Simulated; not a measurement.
The mean radii <r> (bohr) of the occupied orbitals of an atom or ion are listed with their occupations. All-electron calculation, Dirac Kohn-Sham, relativistic LDA (MacDonald-Vosko exchange, VWN5 correlation), spin-unpolarised, spherical densities, finite nucleus; Fermi nuclear charge, rms radius of each element as measured or else 0.836 A^(1/3) + 0.57 fm. Program: a radial shooting solver on a logarithmic mesh with Libxc functionals.

| orbital | occ. | <r> |
|---|---|---|
| 1s1/2 | 2 | 0.01464 |
| 2s1/2 | 2 | 0.06074 |
| 2p1/2 | 2 | 0.04944 |
| 2p3/2 | 4 | 0.05907 |
| 3s1/2 | 2 | 0.1567 |
| 3p1/2 | 2 | 0.1474 |
| 3p3/2 | 4 | 0.1642 |
| 3d3/2 | 4 | 0.1418 |
| 3d5/2 | 6 | 0.1468 |
| 4s1/2 | 2 | 0.3216 |
| 4p1/2 | 2 | 0.3174 |
| 4p3/2 | 4 | 0.3439 |
| 4d3/2 | 4 | 0.3320 |
| 4d5/2 | 4 | 0.3394 |

Name the element and its charge. Open shells, if any, fill j = l - 1/2 first.

Answer. Z = 88, radium, charge +44: Ra44+ in [Kr] 4d8. The 1s radius gives Z: for a bare nucleus <r> = (2 gamma + 1)/(2Z) with gamma = sqrt(1 - (Z/c)^2), 0.01439 bohr for Z = 88, and screening makes it slightly larger (0.01464 here). The occupations add up to 44, and the charge is Z minus that.

Timing: the run behind this needed 0.13 s (wall time) on one thread (processor not recorded).
